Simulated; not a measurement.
C2H6K2⁺, that is (KMe)2 ring with one electron fewer. Total charge 1; doublet. Geometry B3LYP-D4/def2-SVP, that of the neutral singlet; atoms count from 1.

```xyz
10

K     1.0014   -1.3082    0.4934
C     1.2187    1.3718    1.3043
K    -0.9958    1.3094   -0.4998
C    -1.2181   -1.3716   -1.3051
H     2.2917    1.2707    1.0060
H     1.1924    0.9650    2.3455
H     1.1204    2.4680    1.4734
H    -1.2116   -0.9569   -2.3436
H    -2.2871   -1.2829   -0.9896
H    -1.1118   -2.4654   -1.4844
```

Question: Estimate the Mulliken populations from the PBE0/def2-TZVP orbitals of the program.

Answer: 
| atom | charge (e) | spin (α − β) |
| --- | --- | --- |
| K1 | 0.88 | -0.02 |
| C2 | -0.91 | 0.53 |
| K3 | 0.88 | -0.02 |
| C4 | -0.91 | 0.53 |
| H5 | 0.18 | 0.00 |
| H6 | 0.18 | 0.00 |
| H7 | 0.18 | 0.00 |
| H8 | 0.18 | 0.00 |
| H9 | 0.18 | 0.00 |
| H10 | 0.18 | 0.00 |
Mulliken values and Mayer orders depend strongly on the basis.

Question: Where does the spin sit?

Answer: Summed by element: K -0.05, C 1.06, H -0.02, of 1 unpaired in all. Largest on single atoms: C4 0.53, C2 0.53, K1 -0.02.
